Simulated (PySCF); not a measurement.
The same groups moved round the core (thiophene fluoro+boryl). Gas-phase values, no solvent. One relaxed conformer stands for each flexible species; it need not be the lowest. Strings in code marks are SMILES. All members: neutral, multiplicity 1. Level: B3LYP-D3(BJ)/def2-TZVP // B3LYP-D3(BJ)/def2-SVP (PySCF). B3LYP has the VWN-RPA correlation part, as in Gaussian. Delta-SCF ions had no search for a lower state.  The removal energy is E(N − 1 electrons) − E(N electrons) at the parent's geometry; ε(HOMO) is measured against the vacuum level.

| species | −ε(HOMO) (eV) | vertical ionisation energy (Delta-SCF) (eV) |
|---|---|---|
| `Bc1ccsc1F` (H–B–C–C torsion 180°) | 6.91 | 9.03 |
| `Bc1csc(F)c1` (H–B–C–C torsion 0°) | 6.93 | withheld |
| `Bc1cscc1F` (H–B–C–C torsion 180°) | 7.01 | 9.16 |
| `Bc1ccc(F)s1` (H–B–C–S torsion 0°) | 7.10 | 9.18 |
| `Bc1sccc1F` (H–B–C–S torsion 180°) | 7.17 | 9.32 |

Question: Fit vertical ionisation energy (Delta-SCF) = a + b·x to the 4 complete rows by least squares, with x = −ε(HOMO) in eV. Give a, b and the rms residual, and predict the withheld value.

Answer: Means of the 4 rows: x̄ = 7.0475, ȳ = 9.1725 eV. Σ(x − x̄)² = 0.038075 and Σ(x − x̄)(y − ȳ) = 0.038525, so b = 1.012 and a = ȳ − b·x̄ = 2.040 eV. The rms residual is 0.029 eV. At x = 6.93 the line gives 9.05 eV. The run for `Bc1csc(F)c1` (H–B–C–C torsion 0°) gave 9.04 eV, so the line is off by 0.01 eV, within twice the rms residual.

Codes: PySCF.
